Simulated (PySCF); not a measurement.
NiCpI(PH3), C5H8INiP (singlet state).
Geometry (PBE0-D3(BJ)/def2-SVP, Å), atoms numbered from 1 in this order:
```
atom  x, y, z in Å
Ni1    0.294   -0.139   -0.494
C2    -0.685   -0.303    1.328
C3    -0.286    1.081    1.131
C4     1.109    1.118    1.044
C5     1.573   -0.242    1.125
C6     0.474   -1.099    1.414
H7    -1.712   -0.647    1.449
H8    -0.963    1.932    1.070
H9     1.729    1.994    0.864
H10    2.613   -0.551    1.034
H11    0.517   -2.177    1.557
I12    1.901   -0.644   -2.326
P13   -1.274   -0.098   -1.931
H14   -1.182    0.826   -3.001
H15   -2.609    0.190   -1.521
H16   -1.535   -1.274   -2.676
```

NICS is the negative of the GIAO shielding at a point without a nucleus: at the ring centre (0) and 1 Å above and below it (1); zz is the component along the ring normal. Level: GIAO B3LYP/pcSseg-1 (pcSseg-2 on Ni, def2-TZVP on I) (PySCF, non-relativistic apart from core potentials, gas phase) on the PBE0-D3(BJ)/def2-SVP geometry, one conformer. Atoms past krypton carry core potentials. Spin–orbit coupling is left out although an atom past zinc is present.

Ring bond lengths (Å): C2–C3 1.454, C3–C4 1.398, C4–C5 1.439, C5–C6 1.424, C6–C2 1.408.

Question: Give the NICS values of each ring in ppm.

Answer: 
```json
{"ring": "C2–C3–C4–C5–C6", "type": "5-membered carbocycle", "NICS(0)": "-12.6", "NICS(1), two faces": "32.9 / -6.4", "NICS(1)zz, two faces": "384.4 / -13.4", "rms pucker (Å)": "0.03", "centre to ring atoms, mean (Å)": "1.21"}
```

Question: What do they say, and how far can they be read as aromaticity?

Answer: 
- C2–C3–C4–C5–C6: mean NICS(1)zz 185.5 ppm, deshielded. C2, C3, C4, C5, C6 have four or more neighbours; no verdict on aromaticity is drawn. The two faces differ by 397.8 ppm, so no symmetry operation interchanges them. NICS(0) lies 26 ppm below the mean NICS(1).

Question: List the ring angles.

Answer: 
- C2–C3–C4–C5–C6: C2 108.7°, C3 107.9°, C4 107.1°, C5 109.4°, C6 106.4°; sum 539.4° against 540° for a flat convex ring.

Question: How do the values depend on the level or the medium?

Answer: 
```
                                               level  NICS(0), C2–C3–C4–C5–C6  mean NICS(1)zz, C2–C3–C4–C5–C6
B3LYP/pcSseg-1 (pcSseg-2 on Ni, def2-TZVP on I), gas                    -12.6                           185.5
  PBE/pcSseg-1 (pcSseg-2 on Ni, def2-TZVP on I), gas                    -13.2                           109.7
 PBE0/pcSseg-1 (pcSseg-2 on Ni, def2-TZVP on I), gas                    -12.2                           226.2
```

The geometry is the same throughout.

Run times: 3 timed runs behind this (inputs of 16 atoms) took 3.8 to 7.1 min of wall time each, on one thread of Intel Xeon at 2.5 GHz. The hosts were shared with other jobs, which can slow a run.
